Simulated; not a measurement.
Basis sets compared for Cu(acac)(C2Me2) (C₉H₁₃CuO₂). The state is a singlet with charge 0. Geometry PBE-D4/def2-SVP. The program on 4 threads of AMD EPYC 9R45 on a shared host; times are rough, and most runs start from earlier orbitals.

```xyz
25

Cu   -0.319   -0.521   -0.558
O     1.484    0.189   -0.365
C     1.784    0.996    0.583
C     3.225    1.477    0.611
C     0.903    1.476    1.583
C    -0.470    1.153    1.722
C    -1.235    1.778    2.876
O    -1.142    0.371    0.965
H     3.275    2.568    0.413
H     3.686    1.307    1.605
H     3.808    0.946   -0.163
H     1.327    2.168    2.326
H    -0.830    1.429    3.848
H    -2.302    1.496    2.809
H    -1.144    2.883    2.865
C    -1.597   -1.655   -1.523
C    -3.015   -1.878   -1.200
C    -0.469   -1.726   -2.099
C     0.588   -2.093   -3.054
H    -3.568   -0.918   -1.147
H    -3.504   -2.524   -1.960
H    -3.125   -2.363   -0.208
H     0.226   -2.846   -3.785
H     1.473   -2.509   -2.529
H     0.942   -1.204   -3.614
```

Binding counts from free atoms (Cu doublet, O triplet, C triplet, H doublet) in the same basis, without a counterpoise term.

| level | functions | energy (Eh) | HOMO (eV) | LUMO (eV) | binding per atom (eV) | wall time |
| --- | --- | --- | --- | --- | --- | --- |
| PBE-D4/def2-SVP | 250 | -2140.3358 | -4.77 | -1.44 | 4.67 | 2.3 s |
| PBE0-D4/def2-SVP | 250 | -2140.3672 | -5.95 | -0.51 | 4.55 | 4.2 s |

Task: Estimate the rows for PBE-D4/def2-TZVP (with forces), PBE0-D4/def2-TZVP.

Result: 
```json
{"level": "PBE-D4/def2-TZVP (with forces)", "functions": "464", "energy (Eh)": "-2141.1328", "HOMO (eV)": "-4.92", "LUMO (eV)": "-1.65", "binding per atom (eV)": "4.58", "wall time": "6.5 s"}
{"level": "PBE0-D4/def2-TZVP", "functions": "464", "energy (Eh)": "-2141.1482", "HOMO (eV)": "-6.07", "LUMO (eV)": "-0.68", "binding per atom (eV)": "4.47", "wall time": "12 s"}
```
